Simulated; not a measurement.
Reactions of `C[Si](O)(F)Cl`.

Gas-phase electronic energies from the program, PBE0-D4/def2-TZVP geometries. CCSD(T)/CBS is the MP2 limit (def2-TZVPP, def2-QZVPP) plus CCSD(T) − MP2 in def2-TZVPP, frozen cores. This one scheme is used for every species. DFT in def2-TZVPP. B3LYP here is the variant with VWN-RPA as its local correlation; programs differ in this. Elements past krypton have def2 core potentials. For Sn outer-core shells are correlated without core-valence functions, which leaves a few kJ/mol of doubt a bond. Each species was taken in one conformer, which may not be the lowest.

| reaction | ωB97X-V (kJ/mol) | CCSD/CBS(def2) (kJ/mol) | B3LYP-D4 (kJ/mol) | MP2/CBS(def2) (kJ/mol) | CCSD(T)/CBS(def2) (kJ/mol) |
| --- | --- | --- | --- | --- | --- |
| `C[Si](O)(F)Cl` + `CCOC(O)F` → `CCO[Si](C)(F)Cl` + `OC(O)F` | 5 | 4 | 3 | 5 | 5 |
| `C[Si](O)(F)Cl` + NH₃ → `N[Si](O)(F)Cl` + CH₄ | -60 | -62 | -62 | -62 | -61 |
| `C[Si](O)(F)Cl` + `[CH3][Al]([SiH3])[CH2]O` → `C[Si](O)([SiH3])Cl` + `[CH3][Al]([F])[CH2]O` | -17 | -15 | -22 | -22 | -17 |
| `C[Si](O)(F)Cl` + `[NH2][Sn][F]` → `C[Si](F)(F)Cl` + `[NH2][Sn][OH]` | 15 | 10 | 15 | 8 | 9 |

Largest T1 diagnostic: 0.017, for `[NH2][Sn][F]`.

Wall-clock times of runs on species here: PBE0-D4/def2-TZVP vibrational analysis (9 runs), 1.7 s to 3.6 min each. They ran on 2 to 4 threads of various AMD EPYC, Arm Neoverse and Intel Xeon processors (where recorded). Some shared hosts; development build.
